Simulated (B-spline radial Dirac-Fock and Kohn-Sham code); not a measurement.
Compton profile of Ra⁴⁴⁺

System: Ra⁴⁴⁺ in the configuration [Kr] 4d8.

The run's input, task.json:

```json
{"items": [{
  "Z": 88,
  "q": 44,
  "cfg": [[1, 0, 2], [2, 0, 2], [2, 1, 6], [3, 0, 2], [3, 1, 6], [3, 2, 10], [4, 0, 2], [4, 1, 6], [4, 2, 8]],
  "A": 226,
  "rrms": 5.7211,
  "do": ["scatter"],
  "s": [0.0, 0.05, 0.1, 0.15, 0.2, 0.25, 0.3, 0.35, 0.4, 0.45, 0.5, 0.6, 0.7, 0.8, 0.9, 1.0, 1.1, 1.2, 1.4, 1.6, 1.8, 2.0, 2.5, 3.0, 3.5, 4.0, 5.0, 6.0],
  "pz": [0, 0.1, 0.15, 0.21, 0.31, 0.46, 0.67, 0.97, 1.4, 2.1, 3.0, 4.4, 6.5, 9.4, 14.0, 20.0, 29.0, 43.0, 63.0, 92.0, 130.0],
  "hv_scatter": [1000, 8047.8, 10000, 17479.3, 20000, 100000, 200000, 1000000]
}]}
```

Launch: `python xray_run.py task.json out`

Calculated with a B-spline atomic structure program, using the impulse approximation on Dirac-Fock orbitals of the configuration average with a finite nucleus. pz is in atomic units of momentum; subshell profiles are per electron, for a selection of subshells; open shells are spread over both j values by their weights.

```csv
pz,J total,J 1s1/2,J 3s1/2,J 3p1/2,J 4d5/2
0,1.874,0.00796,0.0614,0.0359,0.0555
0.46,1.870,0.00796,0.0611,0.0359,0.0555
0.67,1.866,0.00796,0.0609,0.0359,0.0555
0.97,1.857,0.00796,0.0603,0.0359,0.0555
1.4,1.839,0.00795,0.0592,0.0359,0.0555
2.1,1.794,0.00795,0.0566,0.0359,0.0554
3,1.709,0.00794,0.0520,0.0357,0.0550
4.4,1.521,0.00791,0.0431,0.0350,0.0520
6.5,1.174,0.00786,0.0287,0.0325,0.0394
9.4,0.7807,0.00775,0.0136,0.0257,0.0166
14,0.4706,0.00750,0.00529,0.0128,0.00349
20,0.2680,0.00706,0.00473,0.00343,0.00290
29,0.1221,0.00623,0.00226,0.00136,0.00116
43,0.04452,0.00481,0.000287,0.00106,0.000157
63,0.01539,0.00304,0.000152,0.000369,1.15e-05
92,0.005181,0.00146,9.47e-05,7.60e-05,< 1e-6
130,0.001763,0.000589,3.58e-05,1.48e-05,< 1e-6
```

J(0) = 1.874. The 4p3/2 subshell gives the largest part, 16 %.

Mean momentum ⟨p⟩ by subshell (a.u.): 1s1/2 102, 2s1/2 36.5, 2p1/2 47.5, 2p3/2 39.2, 3s1/2 18.4, 3p1/2 21.9, 3p3/2 19.5, 3d3/2 23.3, 3d5/2 22.5, 4s1/2 10.8, 4p1/2 12.2, 4p3/2 11.3, 4d3/2 12.8, 4d5/2 12.5.
